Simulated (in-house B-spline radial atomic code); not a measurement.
Configurations of Hs6+, with energies counted from [Rn] 5f14 6d2. Method: Dirac-Hartree-Fock, average of configuration, Fermi nucleus of rms radius 5.96664 fm. Calculated with a B-spline radial code for spherical atoms. Energies include first-order Breit, QED and recoil terms.

Occupations are held fixed; configurations that lie above the ionisation limit could autoionise.

```tsv
configuration	E - E(ref) (eV)	highest orbital	its <r> (bohr)
[Rn] 5f14 6d1 9s1	50.384	9s1/2	5.832
[Rn] 5f14 6d1 10s1	57.789	10s1/2	8.286
[Xe] 4f14 5d10 5f14 6s2 6p5 6d2 7s1	60.25	7s1/2	2.15
[Rn] 5f14 6d1 9f1	61.878	9f7/2	9.993
[Xe] 4f14 5d10 5f14 6s2 6p5 6d2 6f1	88.496	6f7/2	2.648
[Rn] 5f13 5g1 6d2	96.894	5g7/2	3.669
[Xe] 4f14 5d10 5f14 6s2 6p5 6d2 10s1	112.39	10s1/2	8.262
[Xe] 4f13 5d10 5f14 6s2 6p6 6d3	853.33	6d5/2	1.634
[Xe] 4f13 5d10 5f14 6s2 6p6 6d2 7s1	860.64	7s1/2	2.128
[Xe] 4f13 5d10 5f14 6s2 6p6 6d2 9s1	905.96	9s1/2	5.78
```

Q: Order these further configurations by energy, lowest first.
A. [Xe] 4f13 5d10 5f14 6s2 6p6 6d2 8p1
B. [Xe] 4f13 5d10 5f14 6s2 6p6 6d2 10s1
C. [Rn] 5f13 6d2 7g1
D. [Xe] 4f14 5d10 5f14 6s2 6p5 6d2 9s1
E. [Rn] 5f14 6d1 9g1

A: E (66.633 eV), D (104.95 eV), C (110.1 eV), A (898.43 eV), B (913.46 eV).

Q: How far above the reference does [Xe] 4f14 5d10 5f14 6s2 6p5 6d2 9g1 lie?

A: 121.25 eV; its least bound orbital is 9g7/2 with <r> = 15.15 bohr.

Q: How far above the reference does [Xe] 4f13 5d10 5f14 5g1 6s2 6p6 6d2 lie?

A: 903.59 eV; its least bound orbital is 5g7/2 with <r> = 3.674 bohr.

Q: How far above the reference does [Xe] 4f13 5d10 5f14 6s2 6p6 6d2 7p1 lie?

A: 875.72 eV; its least bound orbital is 7p3/2 with <r> = 2.688 bohr.

Cost: 21 timed runs behind this took 1.4 to 2.2 s of wall time each (median 1.7 s), on one thread (processor not recorded).
